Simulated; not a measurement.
Input (CCSD(T)/6-31G*):

Input:
```yaml
crystal:
  periodic: [false, false, false]
  atoms:
    - {symbol: Si, position_ang: [0.00107769, -0.00268426, 0.49256016]}
    - {symbol: F, position_ang: [1.11248875, -0.75428203, -0.38966015]}
    - {symbol: F, position_ang: [-1.11416515, 0.75845754, -0.37654454]}
basis:
  gaussian:
    orbitals: 6-31G*
magnetization: {spin_polarized: true, initial_magnetization: 2}
correlation: {method: ccsd_t, electrons: outside_noble_gas}
```

Output:

```
Functional definition: HF
integrals: 0.02 GiB planned
417 factors; integrals over basis functions are off by at most 1.1e-3 eV
mean field: 0.11 GiB planned
mean field evaluation 1: about -13271.2575 eV, gradient 2.1e1 eV
mean field evaluation 2: about -13271.2941 eV, gradient 2.1e1 eV
mean field evaluation 4: about -13273.4623 eV, gradient 2.5e0 eV
mean field evaluation 8: about -13273.5611 eV, gradient 1.2e-1 eV
mean field evaluation 16: about -13272.8784 eV, gradient 1.3e1 eV
mean field evaluation 32: about -13269.6363 eV, gradient 9.5e-3 eV
mean field -13273.56129451 eV, -487.7943804302 hartree, gradient 1.1e-6 eV, S^2 2.002838; 0 other end points of the search recorded, 0 dependent functions left out
7 core orbitals not correlated
reference -13273.56129451 eV, -487.7943804302 hartree; 10, 8 occupied and 32, 34 virtual orbitals, 417 factors
second order -10.77261215 eV of doubles, -0.00000000 eV of singles
coupled cluster: 0.11 GiB planned
cycle   1  -10.61053842 eV  change    1.6e-1 eV  update   8.7e-2
cycle   2  -10.86263351 eV  change   -2.5e-1 eV  update   2.4e-2
cycle   3  -10.93579801 eV  change   -7.3e-2 eV  update   1.6e-2
cycle   4  -10.93371972 eV  change    2.1e-3 eV  update   4.4e-3
cycle   5  -10.93087595 eV  change    2.8e-3 eV  update   2.0e-3
cycle   6  -10.93135186 eV  change   -4.8e-4 eV  update   7.1e-4
cycle   7  -10.93152656 eV  change   -1.7e-4 eV  update   3.1e-4
cycle   8  -10.93154854 eV  change   -2.2e-5 eV  update   1.1e-4
cycle   9  -10.93158526 eV  change   -3.7e-5 eV  update   4.5e-5
cycle  10  -10.93157665 eV  change    8.6e-6 eV  update   1.5e-5
perturbative correction -0.20277370 eV, -0.0074517961 hartree
Total energy: -13284.69564486 eV, -488.2035602585 hartree
```

This is an excited triplet: at this geometry the singlet lies 3.07 eV lower at RI-MP2/CBS(aug-cc-pV(T+d)Z,aug-cc-pV(Q+d)Z)+[CCSD(T)-MP2]/aug-cc-pV(T+d)Z.
